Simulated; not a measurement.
Values are calculated unless marked as measured or tabulated.
Neutral fermium inside a hard spherical wall (all orbitals vanish at R), configuration held at [Rn] 5f12 7s2 and not refilled when levels cross. Code: a radial shooting solver on a logarithmic mesh with Libxc functionals. Model: scalar-relativistic Kohn-Sham, r2SCAN, spin-polarised, spherical densities, finite nucleus; open shells are filled with parallel spins first (spin-orbit coupling, left out, can overturn this in heavy ions); meta-GGA in the generalised Kohn-Sham scheme; Fermi nuclear charge, rms radius 5.89 fm (estimated from 0.836 A^(1/3) + 0.57 fm). Eigenvalues in eV for spin up, with the zero of energy where the potential of the charges vanishes at infinity; a dash marks a level that is unbound or too diffuse for the functional's potential to be trusted. A positive occupied level is held by the wall or, in an anion where self-interaction has pushed it up, behind a barrier. The pressure on the wall is -dE/dV.

| R (bohr) | E (hartree) | kinetic (hartree) | e(6s) | e(6p) | e(5f) | e(7s) | e(7p, empty) | e(6d, empty) | pressure (GPa) |
|---|---|---|---|---|---|---|---|---|---|
| free | -34696.9124 | 42396.397 | -61.861 | -26.232 | -5.869 | -4.170 | -0.579 | -0.348 | 0 |
| 15 | -34696.9124 | 42396.397 | -61.860 | -26.231 | -5.868 | -4.169 | -0.567 | -0.344 | < 0.0001 |
| 12 | -34696.9122 | 42396.400 | -61.842 | -26.213 | -5.850 | -4.155 | -0.503 | -0.319 | 0.00335 |
| 10 | -34696.9108 | 42396.415 | -61.750 | -26.122 | -5.760 | -4.083 | -0.275 | -0.211 | 0.0387 |
| 8 | -34696.9002 | 42396.498 | -61.342 | -25.721 | -5.359 | -3.722 | 0.621 | 0.242 | 0.443 |
| 7 | -34696.8796 | 42396.626 | -60.836 | -25.228 | -4.861 | -3.188 | 1.791 | 0.812 | 1.53 |
| 6 | -34696.8246 | 42396.915 | -59.936 | -24.368 | -3.973 | -2.016 | 4.168 | 1.883 | 5.66 |
| 4 | -34696.1368 | 42400.019 | -54.794 | -19.647 | 1.309 | 8.605 | 22.519 | 8.960 | 146 |
| 2.5 | -34688.6139 | 42431.580 | -31.212 | 6.154 | 28.068 | 81.218 | 120.94 | 48.065 | 6090 |
| 1.5 | -34607.8326 | 42716.437 | 114.04 | 194.09 | 152.62 | 521.98 | 630.79 | 294.66 | 271000 |

Run times: 10 timed runs behind this took 0.26 to 0.56 s of wall time each (median 0.34 s), on one thread (processor not recorded).
